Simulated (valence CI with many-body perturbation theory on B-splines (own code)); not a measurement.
Results of a calculation; reference values are marked as such.
## Mc¹⁰¹⁺: input, log and results

The program does CI of the valence electrons with many-body perturbation theory for a frozen closed Dirac-Fock core.

Command, and the settings that its task file holds:

```sh
python run_cv.py task.json out
```

```
atom Mc  Z=115  mass_number=290  rms_radius_fm=6.1036
core [Ne]
valence 3s4
avg = 1
basis = S
breit = 1
cap = 10000
capref = 1200
cscale = 1
de = 0.0
dress = 0
eps = 2e-08
extrap = 1
h = 0.27
hh = 1
l2 = 3
lcore = 6
maxit = 60
n2 = 5
natural = 1
nlev = 21
nno = [3, 3, 3, 2, 1]
nroot = 26
nsp = [3, 3, 2, 1, 0]
pt2 = 1
qed = 1
rpa = 1
s1 = 1
s2 = 1
s3 = 1
screen = 1
tol = 2e-05
whole = 1
```

Problem. What became of the run, and why?

Solution. It gave no result: a shell was given more electrons than it holds. The program said: "a valence shell holds more than 4l+2 electrons".
